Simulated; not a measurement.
Reaction (substitution at a C–C bond): `CC(=O)CC(=O)CC(C)C` + `[OH][Ti]([OH])([OH])[OH]` → `CC(C)[O][Ti]([OH])([OH])[OH]` + `CC(=O)CC(C)=O`

Isolated molecules relaxed with PBE0-D4/def2-TZVP; ΔE leaves out vibrations. CBS: MP2 limit from def2 TZ/QZ plus the TZ coupled-cluster correction, frozen cores. For Ti outer-core shells are correlated without core-valence functions, which leaves a few kJ/mol of doubt a bond. Scalar relativity is left out up to krypton. Each species was taken in one conformer, which may not be the lowest.

`CC(=O)CC(=O)CC(C)C`:

```xyz
24

C     3.559    0.542   -1.184
C     2.538   -0.412   -0.644
O     2.418   -1.545   -1.035
C     1.600    0.150    0.416
C     0.424    0.782   -0.318
O     0.472    1.934   -0.671
C    -0.742   -0.120   -0.603
C    -1.595   -0.409    0.640
C    -2.190    0.867    1.217
C    -2.682   -1.415    0.294
H     3.081    1.491   -1.442
H     4.062    0.112   -2.048
H     4.294    0.762   -0.404
H     1.273   -0.674    1.050
H     2.094    0.927    1.000
H    -1.357    0.357   -1.370
H    -0.353   -1.065   -0.997
H    -0.948   -0.863    1.401
H    -2.843    1.352    0.485
H    -1.422    1.590    1.498
H    -2.787    0.648    2.105
H    -3.352   -1.012   -0.472
H    -2.258   -2.347   -0.088
H    -3.287   -1.653    1.172
```

`[OH][Ti]([OH])([OH])[OH]`:

```xyz
9

O     1.049    0.096   -1.461
Ti    0.000    0.000    0.000
O    -0.081   -1.718    0.535
O    -1.653    0.601   -0.390
O     0.684    1.022    1.316
H     0.894    0.543   -2.294
H     0.027   -2.088    1.411
H    -2.469    0.111   -0.499
H     1.547    1.434    1.381
```

`CC(C)[O][Ti]([OH])([OH])[OH]`:

Z-matrix (Å, degrees):
```
C
C 1 1.516
O 1 1.408 2 109.7
C 1 1.517 2 112.4 3 122.8
Ti 1 3.043 2 101.6 3 18.3
H 1 1.098 2 108.9 3 -116.1
H 2 1.093 1 110.7 3 175.9
H 2 1.093 1 110.0 3 -64.4
H 2 1.091 1 110.5 3 55.6
H 4 1.092 1 110.6 2 -179.6
H 4 1.093 1 110.1 2 -59.5
H 4 1.092 1 110.7 2 60.4
O 5 1.809 1 116.8 2 -57.5
O 5 1.809 1 94.4 2 56.9
O 5 1.806 1 115.7 2 169.9
H 13 0.958 5 127.9 1 -152.5
H 14 0.958 5 128.5 1 -107.5
H 15 0.957 5 130.0 1 27.1
```

`CC(=O)CC(C)=O`:

Z-matrix (Å, degrees):
```
C
C 1 1.498
H 1 1.094 2 109.7
H 1 1.094 2 109.3 3 116.7
H 1 1.088 2 110.5 3 -122.5
O 2 1.205 1 123.4 3 129.2
C 2 1.523 1 115.8 3 -48.4
C 7 1.523 2 107.0 1 89.1
H 7 1.090 2 111.0 1 -28.8
H 7 1.090 2 108.2 1 -151.2
C 8 1.498 7 115.8 2 89.1
O 8 1.205 7 120.7 2 -88.5
H 11 1.094 8 109.3 7 68.3
H 11 1.094 8 109.7 7 -48.4
H 11 1.088 8 110.5 7 -170.9
```

| level | ΔE (eV) |
| --- | --- |
| SCS-MP2/def2-TZVPP | 0.19 |
| MP2/def2-QZVPP | 0.23 |

Problem. What does CCSD(T)/CBS give? (An estimate is asked.)

Solution. The calculation gave: +0.17 eV. The listed levels differ from it by 0.02, 0.06 eV.

Largest T1 diagnostic among the species: 0.024, so the coupled-cluster value is less sure than usual.

From PBE to PBE0 (25 % exact exchange), in def2-TZVPP and without D4, ΔE moves by +0.04 eV. In def2-TZVPP, CCSD(T) changes the Hartree–Fock value by +0.09 eV (the triples alone add −0.02 eV) and MP2 changes it by +0.15 eV. At CCSD(T), def2-SVP lies −0.18 eV from the extrapolated value and def2-TZVPP −0.01 eV.

CCSD(T)/CBS has its own doubt, a few kJ/mol and more with outer-core shells, so smaller differences from it don't rank the levels.

Wall-clock times of runs on species here (9 to 24 atoms): PBE0-D4/def2-TZVPP single point (4 runs), 3 to 7.5 s each on 4 to 8 threads, plus one NVIDIA H100 GPU for 2 of the runs; CCSD(T)/def2-SVP single point (4 runs), 7 to 16 s each on 4 to 8 threads, plus one NVIDIA H100 GPU for 2 of the runs; MP2/def2-QZVPP single point (4 runs), 10 to 47 s each on 4 to 8 threads, plus one NVIDIA H100 GPU for 2 of the runs; PBE0-D4/def2-TZVP relaxation (4 runs), 21 s to 2 min each on 4 to 8 threads, plus one NVIDIA H100 GPU for 2 of the runs; PBE0-D4/def2-TZVP vibrational analysis (2 runs), 2.1 to 3.7 min each on 4 to 8 threads; CCSD(T)/def2-TZVPP single point (4 runs), 28 s to 9.1 min each on 4 to 8 threads, plus one NVIDIA H100 GPU for 2 of the runs. They ran on various AMD EPYC and Arm Neoverse processors. The hosts and some GPUs were shared, and the program was a development build.
